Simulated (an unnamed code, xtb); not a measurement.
PBE against PBE0 for [tetrachloroaluminate]−, multiplicity 1. Each level is taken at its own relaxed geometries (xtb for GFN2-xTB; the unnamed code for the rest; where no basis is named, def2-TZVPD; DFT functionals carry a dispersion term only where D3 is named).

The structure compared is the lowest at PBE0 among those that both levels reach and that pass the checks made (modes over 15 cm⁻¹, clear bonding, no singlet with degenerate open orbitals and, where defined, T1 under 0.022 for singlets or 0.03 for open shells and <S²> within 0.1 of the pure value). Its geometry at PBE0:

```xyz
5

Cl    -1.6576    -0.4422    -1.3078
Al     0.0000     0.0000     0.0000
Cl    -0.0944     2.0680     0.6066
Cl     1.8541    -0.3597    -1.0423
Cl    -0.1021    -1.2661     1.7436
```
Charge -1, spin multiplicity 1.

```
quantity                               GFN2-xTB    PBE   PBE0  PBE − PBE0
-------------------------------------  --------  -----  -----  ----------
mean Cl–Al bond (Å)                       2.114  2.173  2.157      +0.016
highest mode (cm⁻¹)                         441    476    493         -18
harmonic zero-point energy (kcal/mol)      3.25   3.51   3.64       -0.13
```

The ab initio and DFT runs are restricted. Only some starts were tried; other isomers or loose complexes may lie lower. Modes are matched by rank, not by symmetry. 

PBE0 is itself an approximate functional, so these are differences between two approximations. Differences are taken before rounding.
Bonds are judged by distance (1.2 times the sum of covalent radii, 1.32 for bridging hydrogen, 1.5 where pieces are held stiffly; atoms across a flat four-ring of two O, N, S or halogen bridges, and doubly bridged s-block atoms, are not joined).
